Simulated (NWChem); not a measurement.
|  | SMILES | formula | geometry optimised at |
|---|---|---|---|
| A | [SH][Sn][F] | SnHSF, singlet | PBE0/def2-SVP |
| B | [F][In]([OH])[CH3] | CH4FInO | PBE0/def2-SVP |
| C | F/C=C\I | C2H2FI | PBE-D3(BJ)/def2-SVP |
| D | [NH]=[Zr]([NH2])[NH2] | ZrN3H5 | PBE0/def2-SVP |

Rank by dipole moment, lowest first, as NWChem gives it at PBE0/STO-3G, non-relativistic. Flexible species stand in one conformer each, which need not be the lowest.

B (0.11 D), A (0.86 D), C (1.75 D), D (3.03 D)
